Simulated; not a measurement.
## Isomers

Structures of CH$_{5}$B$_{2}$F, singlet, relaxed at PBE0-D4/def2-TZVP (vibrations not checked; lower isomers may exist, and structures with a doubtful reference or unclear bonds are left out). Program: an electronic-structure code. Basis: def2-TZVPP. Cores are frozen in the correlated methods. B3LYP uses VWN-RPA correlation.

**Question.** Rank them by CCSD(T) energy, lowest first, and give each one's height above the lowest. Links in brackets join atoms within 1.22 times the sum of their covalent radii (1.1 for two metals). (To be estimated.)
A.
a complex of CH₄B₂ ([BH2][C][BH2]) + HF
```
9
angstrom
B -1.0245 0.9183 -0.4718
C 0.0095 0.1385 0.1187
B 1.0321 -0.5449 0.8349
F 0.2229 -1.7007 -2.2587
H -2.1646 0.6037 -0.2911
H -0.7301 1.8619 -1.1457
H 0.1556 -1.1299 -1.5234
H 2.1690 -0.1969 0.7019
H 0.7322 -1.4609 1.5438
```
B.
CH₅B₂F ([BH2][CH]([BH2])[F])
```
9
angstrom
B -0.7492 0.9157 -0.5839
C -0.3121 -0.4621 -0.0342
B 1.1125 -0.4269 0.5663
F -0.5749 -1.5409 -0.8680
H -1.1352 1.0222 -1.7074
H -0.6941 1.8604 0.1437
H -0.9437 -0.5543 0.8804
H 1.3534 0.3836 1.4089
H 1.9433 -1.1977 0.1944
```
C.
CH₅B₂F ([CH3][BH][BH][F])
```
9
angstrom
C -0.1380 1.2727 -0.1150
B 0.4686 -0.1478 -0.3118
B -0.0796 -1.5393 0.4599
F -1.0616 -2.2895 -0.0343
H -0.8008 1.3865 -0.9908
H -0.7634 1.4168 0.7672
H 0.5872 2.0854 -0.1965
H 1.3922 -0.2514 -1.0787
H 0.3954 -1.9335 1.5000
```

**Answer.** Computed: C (0.00 kcal/mol), B (48.51 kcal/mol), A (73.91 kcal/mol). Heights count from the lowest.

**Question.** Do PBE-D4, r2SCAN-D4, PBE0-D4, B3LYP-D4, wB97M-V, HF, MP2 give the same order? (Judge from chemistry; the calculation decides.)

**Answer.** The calculation gives: All do.

The T1 diagnostic stays at or below 0.021.

For scale, one of the runs: CCSD(T)/def2-TZVPP, 194 basis functions, launched by `dft run in.yaml --threads 2 --pin off --events-out ev --progress --plain --max-ram 4352MiB`. Time: 66 s of wall clock on 2 CPU threads of an Arm Neoverse V1; the host was shared. Peak host memory: 2.3 GiB.
